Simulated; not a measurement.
Reactions of C₅H₁₀O₂, SMILES `CCCCC(=O)O`.

Gas-phase electronic energies from the program, PBE0-D4/def2-TZVP geometries. CBS: MP2 limit from def2 TZ/QZ plus the TZ coupled-cluster correction, frozen cores. This one scheme is used for every species. DFT in def2-TZVPP. Each species was taken in one conformer, which may not be the lowest. Close contacts that the SMILES don't draw, and that count in the energies: O···B 1.68 Å in `BCO`.

```
                                           reaction  HF/CBS(def2) (kJ/mol)  CCSD/CBS(def2) (kJ/mol)  PBE0-D4 (kJ/mol)  r2SCAN-D4 (kJ/mol)  CCSD(T)/CBS(def2) (kJ/mol)
                        `CCCCC(=O)O` → `CCOC(=O)CC`                     23                       33                32                  28                          33
`CCCCC(=O)O` + `N[SiH3]` → `N[SiH2]C(=O)O` + `CCCC`                      5                       -2                -3                  -4                          -3
        `CCCCC(=O)O` + `CCO` → `CCCOCC` + `CC(=O)O`                     22                       34                31                  28                          34
                    `CCCCC(=O)O` → `CC(C)(C)C(=O)O`                      5                       -6                -3                  -6                          -9
        `CCCCC(=O)O` + `BCO` → `BCOC` + `CCCC(=O)O`                      1                       38                44                  43                          44
    `CCCCC(=O)O` + `CC(C)N` → `CCCCNC(C)C` + `O=CO`                     73                       67                63                  67                          65
```

Largest T1 diagnostic: 0.016, for `O=CO`.

Wall-clock times of runs on species here (5 to 25 atoms): PBE0-D4/def2-TZVPP single point (15 runs), 0.6 to 13 s each on 2 to 4 threads, plus one NVIDIA H100 GPU for 6 of the runs; PBE0-D4/def2-TZVP vibrational analysis (8 runs), 15 s to 3.1 min each on 2 to 4 threads. They ran on various AMD EPYC and Arm Neoverse processors (where recorded). Some hosts and some GPUs were shared with other jobs. The program was a development build.
